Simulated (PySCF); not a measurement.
C6H12BO2, charge +1, triplet, geometry from GFN2-xTB of the parent state (a state made from the parent by changing its charge; the spin is typed, not shown lowest).

PySCF was given this input:
```python
from pyscf import gto, scf, dft

mol = gto.M(
    atom='''
C     1.49202579    1.21349012   -0.64470143
C     0.79342459   -0.05676484   -0.21146057
C     1.32126196   -1.26917907   -0.93992452
O     1.20805843   -0.24802578    1.26640390
B     0.08172798    0.01706875    1.77838249
O    -1.08704255    0.27329974    1.36687474
C    -0.80952369    0.05340257   -0.13885228
C    -1.54379516   -1.22430206   -0.48178847
C    -1.40301144    1.25210583   -0.83892589
H     2.56542186    1.08621440   -0.52444815
H     1.18631217    2.06958749   -0.04996221
H     1.28877669    1.41363096   -1.69324165
H     0.93776721   -2.19915933   -0.53375553
H     2.40548611   -1.28784483   -0.86298552
H     1.05365341   -1.20402808   -1.99174852
H    -2.60175074   -1.09380162   -0.26606015
H    -1.43738874   -1.44466833   -1.54052334
H    -1.18407259   -2.06911976    0.09869495
H    -0.98470160    2.18935716   -0.48752644
H    -1.23293681    1.16658505   -1.90941809
H    -2.47562624    1.27319618   -0.66324802
''',
    basis='3-21g',
    charge=1,
    spin=2,
    verbose=4,
)

mf = dft.ROKS(mol)
mf.xc = 'blyp'
mf = mf.density_fit(auxbasis='def2-universal-jkfit')
mf.kernel()
```

Problem. Give the nuclear repulsion energy at the level DF-BLYP/3-21G run with PySCF.

Solution. 487.0057 Eh

Problem. What is the computed total energy (DF-BLYP/3-21G)?

Solution. -408.3584 Eh

Problem. Estimate the number of basis functions that DF-BLYP/3-21G returns for this input.

Solution. 105

Problem. What is the computed Mulliken (on the basis functions themselves) charges in atom order (DF-BLYP/3-21G)?

Solution. C1 -0.50, C2 -0.06, C3 -0.51, O4 -0.24, B5 0.58, O6 -0.24, C7 -0.06, C8 -0.50, C9 -0.51, H10 0.27, H11 0.24, H12 0.26, H13 0.25, H14 0.27, H15 0.24, H16 0.27, H17 0.26, H18 0.24, H19 0.25, H20 0.24, H21 0.27

These values belong to the state on which the SCF converged, which isn't shown to be the lowest.
